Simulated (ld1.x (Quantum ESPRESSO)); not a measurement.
# potassium (K): PAW pseudisation with LDA (PZ), scalar-relativistic reference atom.

ld1.x (Quantum ESPRESSO) 7.5 input, shortened:

```
&input
   title='K', zed=19., rel=1, dft='PZ', iswitch=3,
   config='[Ar] 3d-2 4s1 4p0'
 /
 &inputp
   pseudotype=3, lpaw=.true., tm=.true., lloc=-1, rcloc=2.10,
   nlcc=.false.,
   which_augfun='BESSEL', rmatch_augfun=1.70
 /
6
4S  1  0   1.00   0.00  3.60  4.50  0.0
4S  1  0   0.00   0.35  3.60  4.50  0.0
3P  2  1   6.00   0.00  2.20  2.70  0.0
4P  3  1   0.00   0.00  2.20  2.70  0.0
3D  3  2  -2.00  -0.15  3.55  4.70  0.0
3D  3  2  -2.00   1.95  3.55  4.70  0.0
 &test
   configts(1)='3p6 4s1 4p0'
 /
```

**Question.** Does the generator finish with these settings?

**Answer.** No. ld1.x (Quantum ESPRESSO) 7.5 stopped with "run_pseudo: Errors in PS-KS equation": the pseudo-atom solver did not find the valence states with the expected number of nodes, which is the usual sign of a ghost state. Before that it printed "Warning: n=1, l=0 expected 0 nodes, found 1".

The calculation behind this lasted 1.3 s of wall time on one thread (processor not recorded).
